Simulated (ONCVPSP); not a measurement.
# Logarithmic derivatives: Am, ONCV

ONCVPSP 4.0.1 input, shortened (lines: element, Z, core and valence counts, functional; n l f; lmax; l rc ep ncon nbas qcut; lloc lpopt rc5 dvloc0; l nproj debl; icmod fcfact rcfact), PBE, fully relativistic:

```
  Am 95.00   13    4        4      upf
    1    0    2.00
    2    0    2.00
    2    1    6.00
    3    0    2.00
    3    1    6.00
    3    2   10.00
    4    0    2.00
    4    1    6.00
    4    2   10.00
    4    3   14.00
    5    0    2.00
    5    1    6.00
    5    2   10.00
    5    3    7.00
    6    0    2.00
    6    1    6.00
    7    0    1.00
    3
    0    1.90    0.00    3    7    6.00
    1    1.60    0.00    5    8    6.20
    2    1.45    0.26    4    9    5.90
    3    1.25    0.00    4    7    8.70
    4    5    1.00    6.00
    0    2    3.30
    1    2    3.30
    2    2    2.50
    3    2    0.70
    1    0.25    0.00
```

Open shells are filled in proportion to 2j + 1.

The phase is arctan(r·R′/R) of the radial function R(r), unwrapped; energies in Ha, scanned from -4 to 5 Ha. A pole is an energy at which the radial function vanishes at the test radius. The pseudo phase is shifted by a multiple of π to meet the all-electron one at the reference energy, and phase errors are pseudo minus all-electron; the curves can meet again beyond the range given. Levels narrower than the energy grid can be missing from the lists of poles. Where the grid stepped over a known ghost or core level, its pole and its step of π were put in at the level’s energy.

```json
{"channel": "s", "radius (bohr)": "1.93", "reference energy (Ha)": "-0.33", "poles, all-electron": "-1.40", "poles, pseudo": "-1.40", "unbroken range about the reference energy with phases within 0.05 rad": "the whole range", "phase error 1 Ha above the reference energy (rad)": "-0.000"}
{"channel": "p3/2", "radius (bohr)": "1.62", "reference energy (Ha)": "-0.98", "poles, all-electron": "2.67", "poles, pseudo": "2.67", "unbroken range about the reference energy with phases within 0.05 rad": "the whole range", "phase error 1 Ha above the reference energy (rad)": "+0.000"}
{"channel": "p1/2", "radius (bohr)": "1.62", "reference energy (Ha)": "-1.37", "poles, all-electron": "1.15", "poles, pseudo": "1.13, 1.31", "unbroken range about the reference energy with phases within 0.05 rad": "below 1.3", "phase error 1 Ha above the reference energy (rad)": "-0.000"}
{"channel": "d5/2", "radius (bohr)": "1.47", "reference energy (Ha)": "0.26", "poles, all-electron": "-3.75", "poles, pseudo": "-3.78, -3.45", "unbroken range about the reference energy with phases within 0.05 rad": "above -3.2", "phase error 1 Ha above the reference energy (rad)": "-0.000"}
{"channel": "d3/2", "radius (bohr)": "1.47", "reference energy (Ha)": "0.26", "poles, all-electron": "none", "poles, pseudo": "-3.92, -3.67", "unbroken range about the reference energy with phases within 0.05 rad": "above -3.3", "phase error 1 Ha above the reference energy (rad)": "+0.000"}
{"channel": "f7/2", "radius (bohr)": "1.27", "reference energy (Ha)": "-0.30", "poles, all-electron": "2.20", "poles, pseudo": "2.20", "unbroken range about the reference energy with phases within 0.05 rad": "the whole range", "phase error 1 Ha above the reference energy (rad)": "-0.000"}
{"channel": "f5/2", "radius (bohr)": "1.27", "reference energy (Ha)": "-0.34", "poles, all-electron": "2.06", "poles, pseudo": "2.05", "unbroken range about the reference energy with phases within 0.05 rad": "the whole range", "phase error 1 Ha above the reference energy (rad)": "-0.000"}
```

Note: ghosts flagged at negative energy: s at -305.6 eV, p3/2 at -130.7 eV, d5/2 at -102.9 eV, d3/2 at -106.7 eV; GHOST(+) flagged for p1/2 at 34.8 eV. A true bound ghost makes a file unfit for plane-wave use.

Phases in the d3/2 channel:

```tsv
E (Ha)	all-electron	pseudo
-3.98	1.505	5.024
-3.74	1.452	1.611
-3.50	1.411	1.495
-3.26	1.378	1.428
-3.02	1.348	1.380
-2.78	1.321	1.341
-2.54	1.293	1.307
-2.30	1.265	1.275
-2.06	1.236	1.242
-1.82	1.204	1.208
-1.58	1.168	1.171
-1.34	1.127	1.129
-1.10	1.079	1.081
-0.86	1.023	1.024
-0.62	0.954	0.954
-0.38	0.869	0.869
-0.14	0.760	0.760
0.10	0.622	0.622
0.34	0.446	0.447
0.58	0.229	0.230
0.82	-0.019	-0.019
1.06	-0.275	-0.274
1.30	-0.507	-0.506
1.54	-0.699	-0.699
1.78	-0.851	-0.851
2.02	-0.970	-0.970
2.26	-1.062	-1.062
2.50	-1.136	-1.136
2.74	-1.195	-1.195
2.98	-1.244	-1.244
3.22	-1.285	-1.285
3.46	-1.319	-1.319
3.70	-1.349	-1.349
3.94	-1.375	-1.375
4.18	-1.397	-1.397
4.42	-1.417	-1.417
4.66	-1.435	-1.435
4.90	-1.452	-1.452
```

The phases are scanned on a grid, which can step over a narrow ghost, so a range of agreement may be shorter than given.

The ONCVPSP run behind this took 8.8 s (wall time) on one thread (processor not recorded).
